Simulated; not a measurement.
Q: Coherent X-ray form factor from a spherical all-electron density. Calculated with a radial shooting solver on a logarithmic mesh with Libxc functionals: non-relativistic Kohn-Sham, BLYP, spin-unpolarised, spherical densities, point nucleus.

sin(theta)/lambda (1/angstrom),f0 (electrons)
0.05,85.997
0.1,81.939
0.15,77.617
0.2,73.271
0.25,69.071
0.3,65.184
0.4,58.386
0.5,52.501
0.6,47.302
0.8,38.947
1,32.736
1.25,26.580
1.5,21.691
2,15.706

The species is in the configuration that NIST lists as its ground one. Which atom or ion scatters so?

A: Neutral radium, [Rn] 7s2. Extrapolating in s^2 from the first two rows gives f0(0) = 87.3, near the electron count 88; among species with that count, the fall with angle is slower the higher Z, and the table is that of Z = 88; from so few rows the species is fixed only to a neighbour or two.

The run behind this took 0.12 s of wall time on one thread (processor not recorded).
